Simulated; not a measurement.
Reactions of `N[CH]([SiH3])[GeH3]`.

Isolated molecules relaxed with PBE0-D4/def2-TZVP; ΔE leaves out vibrations. CCSD(T)/CBS is the MP2 limit (def2-TZVPP, def2-QZVPP) plus CCSD(T) − MP2 in def2-TZVPP, frozen cores. This one scheme is used for every species. Double bonds are as drawn, so ΔE can hold a change between cis and trans. DFT in def2-TZVPP. def2 core potentials past Kr. For Ge, Te outer-core shells are correlated without core-valence functions, which leaves a few kJ/mol of doubt a bond. Scalar relativity is left out up to krypton. Each species was taken in one conformer, which may not be the lowest. Close contacts that the SMILES don't draw, and that count in the energies: Cl···B 2.15 Å in `BC(F)Cl`; S···Al 2.54 Å in `[AlH2][O]CS`; S···Al 2.50 Å in `[AlH2][O]CS[SiH3]`.

| reaction | PBE0-D4 (kcal/mol) | ωB97X-V (kcal/mol) | CCSD(T)/CBS(def2) (kcal/mol) |
| --- | --- | --- | --- |
| `N[CH]([SiH3])[GeH3]` + `CC[TeH]` → `CC[Te][SiH3]` + `N[CH2][GeH3]` | -16.3 | -14.8 | -15.4 |
| `N[CH]([SiH3])[GeH3]` + `CN[SiH2]O` → `C[N]([GeH3])[SiH2]O` + `NC[SiH3]` | -4.5 | -5.6 | -5.1 |
| `N[CH]([SiH3])[GeH3]` + `C[O][Ge]([CH3])([OH])[OH]` → `[CH3][Ge]([OH])([OH])[GeH3]` + `COC(N)[SiH3]` | 13.7 | 16.1 | 18.0 |
| `N[CH]([SiH3])[GeH3]` + `BC(F)Cl` → `BC([SiH3])Cl` + `N[CH](F)[GeH3]` | -7.5 | -9.5 | -8.4 |
| `N[CH]([SiH3])[GeH3]` + `OCBCl` → `ClBC[O][GeH3]` + `NC[SiH3]` | -5.1 | -7.6 | -5.7 |
| `N[CH]([SiH3])[GeH3]` + `O[Si](O)(O)F` → `O[Si](O)(F)O[SiH3]` + `N[CH2][GeH3]` | -24.1 | -26.2 | -25.9 |
| `N[CH]([SiH3])[GeH3]` + H₂ → `NC[SiH3]` + GeH₄ | -9.0 | -9.5 | -7.3 |
| `N[CH]([SiH3])[GeH3]` + `C/C=N\[SiH2]Cl` → `C/C=[N]\[GeH3]` + `NC([SiH3])[SiH2]Cl` | 9.5 | 9.2 | 9.9 |
| `N[CH]([SiH3])[GeH3]` + `[AlH2][O]CS` → `[AlH2][O]CS[SiH3]` + `N[CH2][GeH3]` | -15.2 | -14.4 | -14.6 |

Largest T1 diagnostic: 0.013, for `[AlH2][O]CS[SiH3]`.

Wall times of runs on species here (2 to 14 atoms): PBE0-D4/def2-TZVPP single point (24 runs), 0.05 to 13 s each on 2 to 4 threads, plus one NVIDIA H100 GPU for 3 of the runs; PBE0-D4/def2-TZVP vibrational analysis (13 runs), 0.15 s to 5.2 min each on 2 to 4 threads. They ran on various AMD EPYC, Arm Neoverse and Intel Xeon processors (where recorded). Some hosts and some GPUs were shared, and the program was a development build.
